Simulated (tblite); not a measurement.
C6H4ClO (doublet state).
Z-matrix (Å and degrees, GFN2-xTB geometry), rows numbered from 1:
```
O 
C   1  1.3509
C   2  1.3918  1  118.98
C   3  1.3905  2  120.44  1   179.97
C   4  1.3635  3  117.24  2    -0.09
C   5  1.3621  4  125.53  3     0.12
C   6  1.3913  5  116.52  4     0.00
Cl  7  1.7458  2  118.64  1     0.13
H   1  0.9703  2  108.73  3   179.84
H   3  1.0788  2  118.52  1     0.01
H   4  1.0781  3  120.44  2   179.96
H   6  1.0783  5  122.91  4   179.99
```

Structure optimised with GFN2-xTB, isolated species. This method treats the open shell by occupation alone, without spin polarisation.

Masses are those of the commonest isotopes; rigid-rotor values at the optimised geometry. The values belong to one conformer with, in the numbering `[OH:1][c:2]1[cH:3][cH:4][c:5][cH:6][c:7]1[Cl:8]`, H–O1–C2–C3 180°.

Task: What are A, B and C (MHz)?

Result: Ia = 160.32, Ib = 320.16, Ic = 480.48 u·Å²; 505379 MHz·u·Å²/I gives A = 3152, B = 1579, C = 1052 MHz.

Task: Classify the top.

Result: An asymmetric top: κ = (2 × 1579 − 3152 − 1052)/(3152 − 1052) = -0.50.

Task: Is it planar, by Δ = Ic − Ia − Ib?

Result: Planar: Δ = Ic − Ia − Ib = 0.00 u·Å². For a rigid frame Δ = −2 Σ m c², so it vanishes when all atoms lie in the ab plane; here none is more than 0.01 Å from it.

Task: List the rotational levels J(Ka,Kc) to J = 2 (MHz).

Result: Above 0(0,0):
J = 1: 1(0,1) 2630, 1(1,1) 4204, 1(1,0) 4731
J = 2: 2(0,2) 7779, 2(1,2) 8938, 2(1,1) 10518, 2(2,1) 15240, 2(2,0) 15351
Those of J = 1 are B + C, A + C and A + B.

Task: Estimate the classical rotational partition function at 100 K, 298.15 K and 500 K.

Result: Point group Cs, symmetry number σ = 1; q = (√π/σ)·√((kT/h)³/(ABC)), k/h = 20836.6 MHz/K: 73700 at 100 K, 379000 at 298.15 K, 824000 at 500 K.

For this open shell read J as N, the rotation without spin; fine and hyperfine splittings come on top. Its GFN2-xTB frequencies are all real (lowest 143 cm⁻¹). Zero-point vibration and centrifugal distortion are left out.

The numbers are calculated, not measured.

Wall time of the runs with 12 atoms in the input: GFN2-xTB geometry optimisation, 0.43 s; GFN2-xTB harmonic vibrations run, 0.48 s. They ran on one thread of Intel Xeon at 2.6 GHz. Each time covers all that its run computed. The hosts were shared with other jobs.
